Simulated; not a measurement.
**Relaxing a trial structure of C2H5AlF**

The starting geometry of this gas-phase doublet was optimised with GFN2-xTB; its bonds are those of `[CH2][CH2][AlH][F]`.

```xyz
9

C     0.3564   -0.3327   -0.7216
C    -0.8385   -1.0108   -0.3139
Al   -0.5583   -0.7069    1.7214
F    -1.4671   -1.1689    3.0311
H     1.2760   -0.8690   -0.8662
H     0.3420    0.7111   -0.9758
H    -1.7695   -0.5403   -0.6357
H    -0.8600   -2.0802   -0.5310
H     0.7103    0.0642    2.0827
```

Predict what it relaxes into with B3LYP-D3(BJ)/def2-SVP.

A new bond forms, giving a structure given below by its coordinates. Contacts that close: C1–Al3 (2.64 → 2.09 Å).

The energy falls by 0.58 eV over 27 steps:

```csv
step,E − E(last) (eV)
1,0.576
4,0.356
7,0.354
10,0.353
13,0.351
15,0.346
18,0.307
21,0.133
24,0.004
27,0.000
```

Final geometry (Å):

```xyz
9

C     0.3742   -0.6182   -0.4636
C    -1.0623   -0.7700   -0.3940
Al   -0.2667   -0.5318    1.5266
F    -0.0738   -1.9694    2.3646
H     1.0033   -1.5043   -0.6046
H     0.8041    0.3348   -0.7918
H    -1.7108    0.0692   -0.6694
H    -1.5034   -1.7692   -0.4834
H    -0.3732    0.8253    2.3065
```

No frequencies were run, so the end isn't proven a minimum. Open shells are spin-unrestricted. Run with an electronic-structure code, 62 s on 2 threads of Arm Neoverse V2, with other jobs on the host.
